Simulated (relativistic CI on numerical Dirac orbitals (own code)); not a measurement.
Calculated at this level of theory: Dirac-Coulomb-Breit CI, separate exchange-only KLI orbitals for each configuration, model QED (radiative potential, 1s self-energy scaled to tabulated hydrogen-like ionisation energies up to Z = 110 and extrapolated), unscaled Slater integrals (own radial code, finite nucleus).

The strongest absorption lines from the ground level of an ion, among the configurations computed and to levels below about 44.5 eV (vacuum wavelength in Å, gf): 292.00 (0.019), 317.84 (0.022), 367.20 (0.066), 432.37 (0.058), 460.92 (0.021), 513.26 (0.66).

(1) Which ion is it?
A. Bh3+
B. Mt5+
C. Rg9+
D. Rg7+

Answers

(1) D. Rg7+ has 104 electrons and the ground level 6p⁶6d⁴ ³P0; the strongest line goes to 6p⁶6d³7p ³D°1. The pattern of lines fixes the number of electrons, and along that sequence the line energies rise steadily with the charge (about as its square where n changes within one kind of shell, about linearly where n is kept but much faster in heavy ions where fine structure, which grows about as Z⁴, sets the gap, and irregularly where shells cross), which fixes Z. Configurations outside the model, such as inner-shell arrays, can give stronger lines. At this charge configurations can still be misplaced by up to about 7 % of their energy. Terms inside the open d or f shell come out 10 to 20 % too wide with unscaled integrals. Levels and lines within the n = 5 or 6 shells can be off by up to 10 % or somewhat more, and those that change n by about 2 %, since core polarisation is missing.

LS names give the leading component of a level, which can be under half, so a name can repeat, a term be missing and a line seem to break the LS rules.

Run time: the calculation behind this took 3.6 s of wall time on one thread of Arm Neoverse V2. The host was shared with other jobs.
